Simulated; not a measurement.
A set of 12 reactions (ligand exchange), with CCSD(T)/CBS values in kJ/mol:

```json
{"reaction": "`F[SiH](F)[AlH2]` + `S[SiH2]Cl` → `F[SiH](F)S[SiH2]Cl` + `[AlH3]`", "ΔE": "-81.9"}
{"reaction": "`C[SiH](F)BS` + `N[SiH3]` → `C[SiH](F)N[SiH3]` + `BS`", "ΔE": "-101.2"}
{"reaction": "`BSB(O)Cl` + `C=CNC` → `BN(C)C=C` + `OB(S)Cl`", "ΔE": "-87.2"}
{"reaction": "`B[SiH](C)Cl` + `S[SiH2]Cl` → `C[SiH](Cl)S[SiH2]Cl` + BH₃", "ΔE": "-93.9"}
{"reaction": "`[OH][Ge][F]` + CH₃SH → `C[S][Ge][F]` + H₂O", "ΔE": "-1.1"}
{"reaction": "`[OH][Ti-]1([F])([F])[O]C=CC=[O+]1` + H₂S → `[OH][Ti]([F])([F])[SH]` + `O=C/C=C\\O`", "ΔE": "78.7"}
{"reaction": "`BOC=N` + `C[NH][GeH3]` → `B[N](C)[GeH3]` + `N=CO`", "ΔE": "-46.4"}
{"reaction": "`BC([SiH3])B[SiH3]` + CH₃SH → `CSB[SiH3]` + `BC[SiH3]`", "ΔE": "-79.0"}
{"reaction": "`F[SiH2][CH](F)[SnH3]` + `N[SiH](O)F` → `N[SiH](F)[O][SnH3]` + `FC[SiH2]F`", "ΔE": "-64.6"}
{"reaction": "`Cl[SiH2][S][GeH2][Cl]` + CH₃NH₂ → `C[NH][GeH2][Cl]` + `S[SiH2]Cl`", "ΔE": "35.7"}
{"reaction": "`[OH][AlH][NH][SiH3]` + `BC[SiH2]S` → `BC[SiH2]S[SiH3]` + `[NH2][AlH][OH]`", "ΔE": "-10.7"}
{"reaction": "`C[SiH]([AlH2])Cl` + HBr → `C[SiH](Cl)Br` + `[AlH3]`", "ΔE": "-105.1"}
```

Computed with an electronic-structure code on PBE0-D4/def2-TZVP structures; ΔE is electronic, products minus reactants. CCSD(T)/CBS is the MP2 limit (def2-TZVPP, def2-QZVPP) plus CCSD(T) − MP2 in def2-TZVPP, frozen cores. This one scheme is used for every species. DFT in def2-TZVPP. B3LYP here is the variant with VWN-RPA as its local correlation; programs differ in this. Elements past krypton have def2 core potentials. For Br, Ge, Sn, Ti outer-core shells are correlated without core-valence functions, which leaves a few kJ/mol of doubt a bond. Scalar relativity is left out up to krypton. One conformer a species, not always the lowest.

(1) Give the mean, mean absolute and largest difference (level minus CCSD(T)/CBS, kJ/mol) for: PBE-D4, PBE0-D4, B3LYP-D4, ωB97X-V, B2PLYP, r2SCAN, PBE0, MP2/def2-TZVPP, SCS-MP2/def2-TZVPP, CCSD/def2-TZVPP, CCSD(T)/def2-TZVPP, MP2/def2-QZVPP, SCS-MP2/def2-QZVPP, CCSD/CBS(def2). (An estimate is asked.)

The largest T1 diagnostic in the set is 0.024, for `[OH][Ti]([F])([F])[SH]` (customary mark 0.02).

CCSD(T)/CBS is a level of theory with its own doubt, and the functionals carry their triple-zeta basis error, so these figures describe this set and don't rank the functionals.

Results:

(1) The program gave:
| level | mean | mean absolute | largest |
| --- | --- | --- | --- |
| PBE-D4 | 2.0 | 11.1 | -26.5 |
| PBE0-D4 | 1.4 | 7.3 | -17.1 |
| B3LYP-D4 | 0.2 | 2.6 | -6.8 |
| ωB97X-V | 1.8 | 3.2 | 11.9 |
| B2PLYP | -0.1 | 5.4 | -13.7 |
| r2SCAN | 0.0 | 3.9 | -11.6 |
| PBE0 | 2.6 | 8.3 | -22.7 |
| MP2/def2-TZVPP | -4.4 | 5.4 | -15.6 |
| SCS-MP2/def2-TZVPP | -2.1 | 5.1 | 11.0 |
| CCSD/def2-TZVPP | 2.4 | 4.4 | 9.9 |
| CCSD(T)/def2-TZVPP | 1.1 | 2.8 | 5.8 |
| MP2/def2-QZVPP | -5.0 | 5.6 | -14.9 |
| SCS-MP2/def2-QZVPP | -2.7 | 5.1 | -8.8 |
| CCSD/CBS(def2) | 1.3 | 2.5 | 6.4 |

Wall-clock times of runs on species here (2 to 15 atoms): PBE-D4/def2-TZVPP single point (44 runs), 0.2 to 14 s each on 2 to 4 threads, plus one NVIDIA H100 GPU for 3 of the runs; B3LYP-D4/def2-TZVPP single point (44 runs), 0.25 to 15 s each on 2 to 4 threads, plus one NVIDIA H100 GPU for 3 of the runs; wB97X-V/def2-TZVPP single point (44 runs), 0.45 to 17 s each on 2 to 4 threads, plus one NVIDIA H100 GPU for 3 of the runs; MP2/def2-QZVPP single point (32 runs), 2.8 to 49 s each on 2 to 4 threads, plus one NVIDIA H100 GPU for 6 of the runs; PBE0-D4/def2-TZVP relaxation (44 runs), 0.6 s to 4.6 min each on 2 to 4 threads, plus one NVIDIA H100 GPU for 7 of the runs; PBE0-D4/def2-TZVP vibrational analysis (36 runs), 0.8 s to 3.5 min each on 2 to 4 threads, plus one NVIDIA H100 GPU for 2 of the runs. They ran on various AMD EPYC, Arm Neoverse and Intel Xeon processors (where recorded). Some hosts and some GPUs were shared with other jobs. The program was a development build.
